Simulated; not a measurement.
Reactions of FGeH5Sn (`[F][SnH2][GeH3]`).

Isolated molecules relaxed with PBE0-D4/def2-TZVP; ΔE leaves out vibrations. CCSD(T)/CBS adds triple-zeta CCSD(T) − MP2 to the extrapolated MP2 energy (def2 sets, frozen cores). This one scheme is used for every species. DFT in def2-TZVPP. def2 core potentials past Kr. For Br, Ge, Sn outer-core shells are correlated without core-valence functions, which leaves a few kJ/mol of doubt a bond. Scalar relativity is left out up to krypton. One conformer a species, not always the lowest.

```
                                                                       reaction  B2PLYP (kJ/mol)  PBE0-D4 (kJ/mol)  CCSD/CBS(def2) (kJ/mol)  CCSD(T)/CBS(def2) (kJ/mol)
                `[F][SnH2][GeH3]` + `C[SiH2]F` → `F[SiH2][CH2][SnH2][F]` + GeH₄               51                54                       47                          44
                `[F][SnH2][GeH3]` + `CSC(C)N` → `[CH3][SnH2][GeH3]` + `CSC(N)F`               85                81                       89                          89
       `[F][SnH2][GeH3]` + `Cl[SiH](Cl)Cl` → `[GeH3][SnH3]` + `F[Si](Cl)(Cl)Cl`              -82               -85                      -84                         -83
`[F][SnH2][GeH3]` + `C=CCOC(F)(F)F` → `[F][SnH2][O]C(F)(F)F` + `C=C[CH2][GeH3]`              -62               -52                      -64                         -66
              `[F][SnH2][GeH3]` + `N[SiH3]` → `[NH2][SnH2][F]` + `[SiH3][GeH3]`               64                61                       65                          62
                               `[F][SnH2][GeH3]` + H₂S → `[F][SnH2][SH]` + GeH₄              -21               -18                      -18                         -20
            `[F][SnH2][GeH3]` + `C[SiH2]Br` → `C[SiH2][GeH3]` + `[F][SnH2][Br]`               24                21                       24                          24
`[F][SnH2][GeH3]` + `C[SiH2][SiH](F)F` → `C[SiH2][SnH2][F]` + `F[SiH](F)[GeH3]`                3                 3                        2                           2
      `[F][SnH2][GeH3]` + `FCc1ccccc1` → `F[CH2][SnH2][F]` + `[GeH3][c]1ccccc1`               71                79                       71                          68
```

Largest T1 diagnostic: 0.013, for `[NH2][SnH2][F]`.

Wall times of runs on species here (3 to 15 atoms): PBE0-D4/def2-TZVPP single point (27 runs), 0.25 to 12 s each on 2 to 4 threads, plus one NVIDIA H100 GPU for 2 of the runs; PBE0-D4/def2-TZVP relaxation (27 runs), 0.6 s to 2.4 min each on 2 to 4 threads, plus one NVIDIA H100 GPU for 4 of the runs; CCSD(T)/def2-TZVPP single point (27 runs), 0.3 s to 6.3 min each on 2 to 4 threads, plus one NVIDIA H100 GPU for 9 of the runs; PBE0-D4/def2-TZVP vibrational analysis (20 runs), 2.9 s to 10 min each on 2 to 4 threads, plus one NVIDIA H100 GPU for one of the runs. They ran on various AMD EPYC, Arm Neoverse and Intel Xeon processors (where recorded). Some hosts and some GPUs were shared, so the times are rough. The program was a development build.
